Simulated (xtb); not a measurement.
AsGa (SMILES [Ga]=[As]), triplet, from a rough starting geometry (GFN-xTB shapes and energies of metal compounds can be far from the true ones). The run ends in a σ¹π³ (³Π) configuration, with the π hole shared evenly by both π orbitals, while the molecule's true ground state is ³Σ⁻ (σ²π²).

Input for xtb:
```
$ xtb mol.xyz --gfn 2 --uhf 2 --opt vtight --json

# file mol.xyz
2

Ga     0.03003889    -0.04946070    -1.19399367
As    -0.05182933     0.04768370     1.17603665
```

### Question
What does this run give for the dipole moment, total energy at the end of the optimisation?

### Answer

```
Item                                              Value
-------------------------------------------  ----------
dipole moment                                    4.84 D
total energy at the end of the optimisation  -3.4711 Eh
```
